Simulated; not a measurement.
Coupled-cluster diagnostics for AlMe2(AsH2) (C₂H₈AlAs).

Geometry of the singlet (PBE-D4/def2-SVP):

```
atom   x (Å)   y (Å)   z (Å)
 Al1  -0.071  -0.085  -0.129
  C2   1.594   0.866  -0.588
  H3   2.003   0.485  -1.550
  H4   2.385   0.745   0.181
  H5   1.422   1.954  -0.737
  C6  -0.150  -1.328   1.397
  H7   0.089  -0.799   2.345
  H8   0.619  -2.125   1.287
  H9  -1.134  -1.821   1.526
As10  -2.021   0.141  -1.613
 H11  -2.942   0.306  -0.388
 H12  -1.794   1.662  -1.731
```

Correlated methods freeze 16 core orbitals; core or outer-core shells of As are correlated, in sets that lack core-valence functions.

(1) Estimate the CCSD(T) correlation energy, the shares of MP2 and (T), T1 and the reference's ⟨S²⟩ for: charge 0, singlet, own geometry in def2-TZVP; and the rough time on 4 threads of Arm Neoverse V2 on a shared host.

## Answers

(1) 
| state | basis | correlation (eV) | MP2 share (%) | (T) share (%) | T1 | ⟨S²⟩ (pure) | wall time |
| --- | --- | --- | --- | --- | --- | --- | --- |
| charge 0, singlet, own geometry | def2-TZVP | -20.944 | 89.8 | 3.6 | 0.011 | 0.00 (0.00) | 63 s |
Customary marks for T1 are 0.02 (closed shells), 0.045 (open shells) and about 0.05 (3d metals). T1 stays under 0.02 throughout.
